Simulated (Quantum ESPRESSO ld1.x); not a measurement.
Results of a calculation; reference values are marked as such.
Input file for ld1.x (Quantum ESPRESSO 7.5):

```
 &input
    atom='Ar',
    iswitch=1,
    rel=0,
    lsd=1,
    dft='PW',
    config='[He] 2s2',
    verbosity='high',
    prefix='ld1',
    max_out_wfc=37,
    file_charge='ld1.rho',
 /
```

Command: `OMP_NUM_THREADS=1 ld1.x < ld1.in > ld1.out`

Output (excerpt):

```
     Program LD1 v.7.5 starts

     --------------------------- All-electron run ----------------------------

     atomic number is 18.00
     dft =PW   lsd =1 sic =0 latt =0  beta=0.20 tr2=1.0E-14
     Exchange-correlation= PW
                           (   1   4   0   0   0   0   0)
     mesh =1813 r(mesh) = 100.04582 a.u. xmin = -7.00 dx = 0.00800
     1 Ry =  13.60569312 eV

     n l     nl                  e(Ry)          e(Ha)          e(eV)
     1 0     1S 1( 1.00)    -279.292268437    -139.646134218  -3799.9648960
     2 0     2S 1( 1.00)     -60.319796714     -30.159898357   -820.6926433
     1 0     1S 2( 1.00)    -279.292268437    -139.646134218  -3799.9648960
     2 0     2S 2( 1.00)     -60.319796714     -30.159898357   -820.6926433

     final scf error:  3.9E-15 reached in   9 iterations

     Etot =    -752.345038 Ry,    -376.172519 Ha,  -10236.175712 eV
     Total magnetization:    0.00 Bohr mag.

     Ekin =     751.760446 Ry,     375.880223 Ha,   10228.221932 eV
     Encl =   -1560.025957 Ry,    -780.012979 Ha,  -21225.234435 eV
     Eh   =      81.428830 Ry,      40.714415 Ha,    1107.895667 eV
     Exc  =     -25.508357 Ry,     -12.754178 Ha,    -347.058876 eV

     normalization and overlap integrals

     s(1S/1S) =  1.000000  <r> =   0.0858  <r2> =    0.0099  r(max) =   0.0565
     s(2S/2S) =  1.000000  <r> =   0.3644  <r2> =    0.1552  r(max) =   0.3127
     s(1S/1S) =  1.000000  <r> =   0.0858  <r2> =    0.0099  r(max) =   0.0565
     s(2S/2S) =  1.000000  <r> =   0.3644  <r2> =    0.1552  r(max) =   0.3127

     ------------------------ End of All-electron run ------------------------
```

Run on one thread of a shared host, so times are rough (Intel(R) Xeon(R) Processor @ 2.60GHz): 0.54 s of CPU time, 0.59 s wall, 9 iterations on 1813 mesh points.
